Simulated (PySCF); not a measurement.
Compound: C4H5F3.
Cartesian coordinates in Å at the GFN2-xTB level; atoms count from 1:
```xyz
12
C4H5F3 angstrom
F      1.293    0.302    1.461
C      1.411    0.087    0.143
F      2.111    1.125   -0.351
F      2.204   -0.992    0.004
C      0.093   -0.088   -0.550
C     -1.026   -0.773    0.181
C     -1.090    0.699   -0.065
H      0.221   -0.259   -1.610
H     -0.832   -1.114    1.187
H     -1.666   -1.427   -0.389
H     -0.942    1.364    0.772
H     -1.776    1.073   -0.808
```

The closed-shell ground state was solved at several levels (PySCF, density fitting, gas phase, non-relativistic).

```json
{"level": "CAM-B3LYP/def2-SVPD", "basis functions": "189", "total energy (Eh)": "-454.4851", "HOMO (eV)": "-10.75", "LUMO (eV)": "1.35", "gap (eV)": "12.10", "dipole (D)": "2.79"}
{"level": "B3LYP/pcJ-1", "basis functions": "239", "total energy (Eh)": "-454.9586", "HOMO (eV)": "-8.99", "LUMO (eV)": "1.00", "gap (eV)": "9.99", "dipole (D)": "2.61"}
```

(1) Estimate the row for PBE0/pcSseg-1, a basis of 144 functions; the other rows only guide the guess.

(2) Over all these levels, which gives the widest orbital gap and which the narrowest?

(3) How far do the dipole and the HOMO energy spread over the levels?

Results:

(1) Total energy -454.4461 Eh, HOMO -9.27 eV, LUMO 1.31 eV, gap 10.58 eV, dipole 2.60 D.

(2) CAM-B3LYP/def2-SVPD (range-separated hybrid) has the widest, 12.10 eV, and B3LYP/pcJ-1 (global hybrid, 20 % exact exchange) the narrowest, 9.99 eV. Functional and basis both differ between the two, so the spread mixes both effects.

(3) The dipole runs from 2.60 to 2.79 D (mean 2.67 D) and the HOMO from -10.75 to -8.99 eV.

Wall times with 12 atoms in the input: PBE0/pcSseg-1 NMR shielding, 11 s; B3LYP/pcJ-1 indirect spin-spin coupling, 32 s; TDDFT CAM-B3LYP/def2-SVPD, 33 s. They ran on one thread (processor not recorded). The times give a sense of scale, and aren't a controlled comparison.
